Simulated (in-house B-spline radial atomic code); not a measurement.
## Two electrons outside the [Xe] 4f14 5d10 6s2 6p6 core: Pa³⁺

Computed with a B-spline radial code for spherical atoms: configuration interaction (CI) of the two valence electrons in the field of the frozen Dirac-Fock core, alone and with many-body perturbation theory for the core (screened one- and two-electron correlation potentials), Breit and QED terms; no-pair Dirac Hamiltonian, finite nucleus. Labels give the configuration (outer n counted up each series) and the leading LS term, or the jj pair where no LS term holds 70 %.

The lowest nd levels tend to come out too strongly bound in this method, by some 0.05 to 0.2 eV for each d electron where measurements exist, which shifts their lines and rates.

Command:
```bash
python run_mb.py task.json out
```
Settings (nuclear radius in fm, box in bohr, cutoff in hartree):
```
basis_form          3
Z                   91
core_configuration  [Xe] 4f14 5d10 6s2 6p6
rms_radius          5.69952
mass_number         231
speed_of_light      137.036
box_radius          18.0
lmax                6
intervals           63
virtual_cutoff      16562.0
```

Run time, properties included: 2.9 min on 1 thread of Arm Neoverse V1, with other jobs on the host.

Excitation energies (cm⁻¹):

```csv
level,purity of the LS term,CI alone,CI + MBPT + Breit + QED,Landé g of the LS mixture
5f2 3H4,0.896,0,0,0.82
5f2 3F2,0.877,?,?,?
5f2 3H5,1.0,3629,4712,1.03
5f2 3F3,1.0,?,?,?
"5f2 (5/2,7/2)4",0.479 (3F),4522,7376,1.10
5f2 3H6,0.963,6887,8931,1.16
"5f2 (7/2,7/2)4",0.513 (3F),8683,12922,1.12
```

**Question.** Where does 5f2 3F2 lie?

**Answer.** 1036 cm⁻¹ in CI alone and 3477 cm⁻¹ with all corrections; g = 0.71.

**Question.** Where does 5f2 3F3 lie?

**Answer.** 4207 cm⁻¹ in CI alone and 7110 cm⁻¹ with all corrections; g = 1.08.

**Question.** What is the first ionisation energy?

**Answer.** 31.291 eV to the 5f5/2 state of the next ion (26.227 eV from CI alone). NIST lists 30.9 ± 0.4 eV (semi-empirical).
